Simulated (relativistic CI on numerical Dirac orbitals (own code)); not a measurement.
# What each ingredient does to the levels of No75+

Base calculation: Dirac-Coulomb-Breit CI, orbitals from a KLI potential per configuration, model QED, unscaled Slater integrals.

Configurations in the expansion (outside the closed core [Ne]): 3s2 3p6 3d9, 3s2 3p5 3d10, 3s 3p6 3d10, 3s2 3p6 3d8 4s, 3s2 3p6 3d8 4p, 3s2 3p4 3d10 4s, 3s2 3p6 3d8 4d, 3s2 3p5 3d9 4s, 3s2 3p6 3d8 4f, 3s2 3p4 3d10 4p, 3s2 3p6 3d7 4s2, 3s2 3p5 3d9 4p, 3s2 3p4 3d10 4d, 3s 3p5 3d10 4s, 3s2 3p6 3d7 4s 4p, 3s2 3p5 3d9 4d, 3s2 3p6 3d7 4s 4d, 3s2 3p6 3d8 5s, 3s 3p5 3d10 4p, 3s2 3p6 3d7 4p2, 3s2 3p5 3d9 4f, 3s2 3p5 3d8 4s2, 3s 3p6 3d9 4s, 3s2 3p6 3d8 5p, 3s 3p5 3d10 4d, 3s2 3p6 3d7 4p 4d, 3s2 3p6 3d8 5d, 3s2 3p5 3d8 4s 4p, 3s2 3p6 3d8 5f, 3p6 3d10 4s, 3s2 3p6 3d8 5g, 3s 3p6 3d9 4p, 3s2 3p6 3d7 4d2, 3s2 3p5 3d8 4s 4d, 3s2 3p5 3d8 4p2, 3p6 3d10 4p. Levels of other configurations are missing.

Variants: (1) QED terms removed. Shifts of the energy above 3s2 3p6 3d9 2D_5/2, in eV, for the lowest level and the first level of each name with at least 55 % of one term (blank where a level changes its place among those of its configuration and J or its character, or is not in the variant):

```
                  Level     Base    Δ(1)
     3s2 3p6 3d9 2D_5/2     0.00    0.00
     3s2 3p6 3d9 2D_3/2   308.24   -0.66
   3s2 3p5 3d10 2P°_3/2   904.48   +3.02
   3s2 3p5 3d10 2P°_1/2  2519.86   +3.15
     3s 3p6 3d10 2S_1/2  2931.37  +16.30
  3s2 3p6 3d8 4s 4F_9/2  3408.74   -6.02
  3s2 3p6 3d8 4s 2F_7/2  3413.77   -6.01
  3s2 3p6 3d8 4s 2S_1/2  3457.92   -6.01
 3s2 3p6 3d8 4p 2P°_1/2  3629.14   -1.28
  3s2 3p6 3d8 4s 4F_7/2  3716.82   -6.68
  3s2 3p6 3d8 4s 4F_5/2  3718.39   -6.68
  3s2 3p6 3d8 4s 2G_9/2  3737.64   -6.68
  3s2 3p6 3d8 4s 2G_7/2  3739.17   -6.68
  3s2 3p6 3d8 4s 2P_1/2  3744.24   -6.67
 3s2 3p6 3d8 4p 2H°_9/2  3908.81   -1.94
  3s2 3p6 3d8 4s 4F_3/2  4033.92   -7.34
3s2 3p6 3d8 4p 4G°_11/2  4168.75   -1.31
 3s2 3p6 3d8 4p 4F°_9/2  4173.12   -1.33
 3s2 3p5 3d9 4s 4F°_9/2  4283.10   -3.07
 3s2 3p5 3d9 4s 2F°_7/2  4290.47   -3.09
 3s2 3p5 3d9 4s 4D°_7/2  4325.77   -3.07
 3s2 3p5 3d9 4s 2P°_1/2  4344.94   -3.06
```

At this charge energies of transitions that change n are usually good to better than 1 %, and those within a shell (Δn = 0) to a few per cent.

Ionisation energy from the two ground configurations alone: base 9861.48 eV. The NIST ASD value (theoretical) is 9860 eV.

LS names give the leading component of a level, which can be under half, so a name can repeat, a term be missing and a line seem to break the LS rules.

Timing: of two timed runs behind this, the shorter took 3.8 s of wall time and the longer 5.3 s, on one thread (processor not recorded).
